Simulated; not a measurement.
Born–Oppenheimer molecular dynamics of C₂H₉BOSi (14 atoms, charge 0, multiplicity 1). It starts from a relaxed structure.

Method: RKS BLYP-D4/6-31G.

- ensemble: NVT, Nosé–Hoover chain
- time step: 0.5 fs
- steps asked: 300
- set temperature: 1000 K
- thermostat: time constant 3 fs, chain length 1
- seed: 252990

First frame:

```xyz
14
Properties=species:S:1:pos:R:3
B -1.115 1.719 0.053
Si 0.075 0.109 -0.275
C 1.657 0.093 0.812
C -0.958 -1.488 0.096
O 0.729 0.049 -1.920
H -1.611 2.364 -0.834
H -1.390 2.041 1.180
H 2.265 0.994 0.638
H 2.266 -0.789 0.554
H 1.393 0.044 1.882
H -1.267 -1.508 1.155
H -1.861 -1.553 -0.532
H -0.332 -2.374 -0.106
H 0.135 0.269 -2.674
```

**Question.** How far do the bonds stretch over the last three quarters of this one trajectory? (Pairs bonded in most of those frames.)

**Answer.** 
```json
{"bond": "B1–Si2", "mean (Å)": "2.005", "spread (Å)": "0.054", "shortest": "1.91", "longest": "2.13"}
{"bond": "B1–H6", "mean (Å)": "1.219", "spread (Å)": "0.047", "shortest": "1.13", "longest": "1.31"}
{"bond": "B1–H7", "mean (Å)": "1.211", "spread (Å)": "0.020", "shortest": "1.17", "longest": "1.27"}
{"bond": "Si2–C3", "mean (Å)": "1.934", "spread (Å)": "0.049", "shortest": "1.87", "longest": "2.02"}
{"bond": "Si2–C4", "mean (Å)": "1.945", "spread (Å)": "0.062", "shortest": "1.84", "longest": "2.11"}
{"bond": "Si2–O5", "mean (Å)": "1.914", "spread (Å)": "0.119", "shortest": "1.73", "longest": "2.13"}
{"bond": "C3–H8", "mean (Å)": "1.147", "spread (Å)": "0.111", "shortest": "0.96", "longest": "1.36"}
{"bond": "C3–H9", "mean (Å)": "1.118", "spread (Å)": "0.047", "shortest": "1.02", "longest": "1.24"}
{"bond": "C3–H10", "mean (Å)": "1.107", "spread (Å)": "0.025", "shortest": "1.06", "longest": "1.17"}
{"bond": "C4–H11", "mean (Å)": "1.132", "spread (Å)": "0.083", "shortest": "0.99", "longest": "1.31"}
{"bond": "C4–H12", "mean (Å)": "1.115", "spread (Å)": "0.053", "shortest": "1.01", "longest": "1.22"}
{"bond": "C4–H13", "mean (Å)": "1.126", "spread (Å)": "0.080", "shortest": "0.95", "longest": "1.33"}
{"bond": "O5–H14", "mean (Å)": "0.994", "spread (Å)": "0.016", "shortest": "0.97", "longest": "1.03"}
```

Mean temperature of the second half: 1007 K. The conserved energy stayed within 1.5 meV per atom of its start (net change 0.83 meV per atom), so the integration is sound. A run of 0.15 ps of so small a system gives no equilibrium averages. Limits of this set-up: no polarisation functions.

The run took 20 min on 1 thread of Intel(R) Xeon(R) Processor @ 2.70GHz, on a shared host, peak memory 0.12 GiB.
